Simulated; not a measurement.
Problem. Valence configurations of Ra (all share [Rn]). Calculated with a radial shooting solver on a logarithmic mesh with Libxc functionals: scalar-relativistic Kohn-Sham, PBE, spin-polarised, spherical densities, point nucleus; open shells are filled with parallel spins first (spin-orbit coupling, left out, can overturn this in heavy ions). Order these by energy: 5f1 7s1; 6d0.5 7s1 7p0.5; 7s1 7p1; 5f2; 6d1 7s1; 7p2; 6d0.5 7s1.5; 7s1.5 7p0.5; 7s2.

Solution. From the lowest, in eV above it: 7s2 0.000; 6d0.5 7s1.5 0.881; 7s1.5 7p0.5 1.047; 6d1 7s1 1.562; 6d0.5 7s1 7p0.5 1.726; 7s1 7p1 1.966; 5f1 7s1 4.219; 7p2 4.422; 5f2 9.432. NIST lists [Rn] 7s2 as the ground configuration; this level of theory agrees among the configurations tried. The energies are those of spherical high-spin densities, not of single terms. No valid solution was reached for [Rn] 5f0.5 7s1.5.

Cost: 10 timed runs behind this (1 unconverged or failed) lasted 0.47 to 4.8 s of wall time each (median 0.49 s), on one thread of Arm Neoverse N1. The hosts were shared with other jobs.
